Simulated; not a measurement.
Reactions of CH4OSSi (`CS[Si]O`).

Gas-phase electronic energies from the program, PBE0-D4/def2-TZVP geometries. CCSD(T)/CBS is the MP2 limit (def2-TZVPP, def2-QZVPP) plus CCSD(T) − MP2 in def2-TZVPP, frozen cores. Small cases extrapolate CCSD(T) itself. Functionals use def2-TZVPP. B3LYP here is the variant with VWN-RPA as its local correlation; programs differ in this. Triplets are unrestricted, without spin–orbit coupling. Elements past krypton have def2 core potentials. For In outer-core shells are correlated without core-valence functions, which leaves a few kJ/mol of doubt a bond. Each species was taken in one conformer, which may not be the lowest.

| reaction | PBE-D4 (kJ/mol) | B3LYP-D4 (kJ/mol) | HF/CBS(def2) (kJ/mol) | r2SCAN-D4 (kJ/mol) |
| --- | --- | --- | --- | --- |
| `CS[Si]O` + NH₃ → `N[Si]O` + CH₃SH | 16 | 5 | -14 | 10 |
| `CS[Si]O` + CH₃OH → `CO[Si]O` + CH₃SH | -31 | -45 | -62 | -40 |
| `CS[Si]O` + `CNC` → `CN(C)[Si]O` + CH₃SH | 5 | -3 | -3 | 2 |
| `CS[Si]O` + `[OH][In]([OH])[OH]` → `C[O][In]([OH])[OH]` + `O[Si]S` | 64 | 57 | 49 | 63 |
| `CS[Si]O` + NH₃ → `CS[Si]N` + H₂O | 29 | 31 | 34 | 30 |
| `CS[Si]O` → `C1O[SiH2]S1` | 50 | 50 | 23 | 34 |
| `CS[Si]O` + `CC(C)(C)O` → `CC(C)(C)O[Si]O` + CH₃SH | -26 | -42 | -51 | -34 |
| `CS[Si]O` → `O[SiH2]C=S` | 94 | 81 | 64 | 79 |
| `CS[Si]O` → `[CH2]` (triplet) + `O[Si]S` | 444 | 427 | 284 | 414 |
| `CS[Si]O` + HCl → `CS[Si]Cl` + H₂O | -5 | 2 | 16 | 2 |

**Question.** Give the CCSD(T)/CBS values in the same order. (An estimate is asked.)

**Answer.** The calculation gave: 5, -44, -3, 64, 27, 39, -39, 74, 433, 2 kJ/mol.

Largest T1 diagnostic: 0.017, for `[OH][In]([OH])[OH]`.

Extrapolated directly: `CS[Si]O` + NH₃ → `N[Si]O` + CH₃SH; `CS[Si]O` → `[CH2]` (triplet) + `O[Si]S`; `CS[Si]O` + HCl → `CS[Si]Cl` + H₂O.

Wall-clock times of runs on species here (2 to 17 atoms): PBE-D4/def2-TZVPP single point (20 runs), 0.25 to 15 s each on 2 to 4 threads, plus one NVIDIA H100 GPU for one of the runs; PBE0-D4/def2-TZVP vibrational analysis (16 runs), 0.8 s to 4.6 min each on 2 to 4 threads. They ran on various AMD EPYC, Arm Neoverse and Intel Xeon processors (where recorded). Some hosts and some GPUs were shared, so the times are rough. The program was a development build.
